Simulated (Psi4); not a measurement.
C7H8, charge +1, doublet, geometry from GFN2-xTB (a state made from the parent by changing its charge; the spin is typed, not shown lowest). Base run: HF/STO-3G run with Psi4.

Input for Psi4:
```
memory 2 GB

molecule {
1 2
C     1.17486600   -0.47772752    0.64346424
C     0.78808183    0.81384632    0.85974479
C    -0.27270495    1.14091680   -0.16480281
C    -1.32582170    0.24940099    0.45008430
C    -0.93903754   -1.04217285    0.23380375
C     0.36763190   -0.99733600   -0.52286403
C     0.18725884    0.28323646   -1.35653456
H     1.88225086   -1.06032231    1.20773834
H     1.12040016    1.48369710    1.63374723
H    -0.52038085    2.18306297   -0.32266910
H    -2.18604264    0.60082512    0.99298053
H    -1.42419194   -1.94319429    0.56697164
H     0.70397232   -1.90537355   -1.00729843
H    -0.57381316    0.18453533   -2.12817486
H     1.11615896    0.63578433   -1.80066947
}

set {
  basis sto-3g
  reference uhf
}

energy('scf')
print_variables()
```

The base run was repeated with changes; each row names its change, and settings that it needs were set with it.

```tsv
change	ΔE vs base (mEh)	SCF cycles	basis functions	outcome
base	0.000	9	43	converged
scf_initial_accelerator = ediis	0.000	9	43	converged
puream = true	0.000	9	43	converged
e_convergence = 1e-10	0.000	12	43	converged
d_convergence = 1e-10	0.000	17	43	converged
scf_type = out_of_core	0.807	9	43	converged
guess = gwh	0.000	14	43	converged
damping_percentage = 50	-	-	43	not converged
cholesky_tolerance = 1e-6 (with scf_type cd)	0.857	9	43	converged
scf_type = disk_df	0.000	9	43	converged
damping_percentage = 20	-0.001	13	43	converged
d_convergence = 1e-8	0.000	13	43	converged
df_basis_scf = cc-pvtz-jkfit	0.884	9	43	converged
```

Open shells are given as the SCF converged; they aren't shown to be the lowest states, and a large step between rows can be another state.
